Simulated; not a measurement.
Reactions of ClH₄NSn, SMILES `[NH2][SnH2][Cl]`.

Gas-phase electronic energies from the program, PBE0-D4/def2-TZVP geometries. CCSD(T)/CBS adds triple-zeta CCSD(T) − MP2 to the extrapolated MP2 energy (def2 sets, frozen cores). This one scheme is used for every species, atoms too. Open shells (•) are unrestricted, without spin–orbit coupling. Elements past krypton have def2 core potentials. Bonds to Br, I, Sn are less sure, by a few kJ/mol each and by 10 to 20 or more in all where they break to atoms, as the def2 sets lack core-valence functions. Scalar relativity is left out up to krypton. Each species was taken in one conformer, which may not be the lowest.

Question: Order these by ΔE at CCSD(T)/CBS, lowest first. (An estimate is asked.)
A. `[NH2][SnH2][Cl]` → H• + `[NH2][SnH][Cl]`•
B. `[NH2][SnH2][Cl]` + `C#CCNCO` → `C#[C][SnH2][Cl]` + `NCNCO`
C. `[NH2][SnH2][Cl]` + `C#CO` → `C#C[O][SnH2][NH2]` + HCl
D. `[NH2][SnH2][Cl]` + `C[SiH3]` → `[SiH3][CH2][SnH2][Cl]` + NH₃
E. `[NH2][SnH2][Cl]` + HBr → `[NH2][SnH2][Br]` + HCl
F. `[NH2][SnH2][Cl]` + NH₃ → `[NH2][SnH2][NH2]` + HCl
G. `[NH2][SnH2][Cl]` + `CC(C)[Si](Cl)(Cl)Cl` → `[Cl][SnH2][Si](Cl)(Cl)Cl` + `CC(C)N`
H. `[NH2][SnH2][Cl]` + `C=C(N)I` → `[Cl][SnH2][I]` + `C=C(N)N`

Answer: H (-119.3 kJ/mol), E (-7.7 kJ/mol), D (+5.5 kJ/mol), B (+20.5 kJ/mol), C (+38.6 kJ/mol), G (+57.0 kJ/mol), F (+105.4 kJ/mol), A (+329.2 kJ/mol).

Largest T1 diagnostic: 0.017, for `[NH2][SnH][Cl]`•.

Wall-clock times of runs on species here (2 to 14 atoms): PBE0-D4/def2-TZVP relaxation (20 runs), 0.65 to 95 s each on 2 to 4 threads, plus one NVIDIA H100 GPU for 2 of the runs; PBE0-D4/def2-TZVP vibrational analysis (13 runs), 1.5 s to 2.4 min each on 2 to 4 threads, plus one NVIDIA H100 GPU for one of the runs. They ran on various AMD EPYC, Arm Neoverse and Intel Xeon processors (where recorded). Some hosts and some GPUs were shared, and the program was a development build.
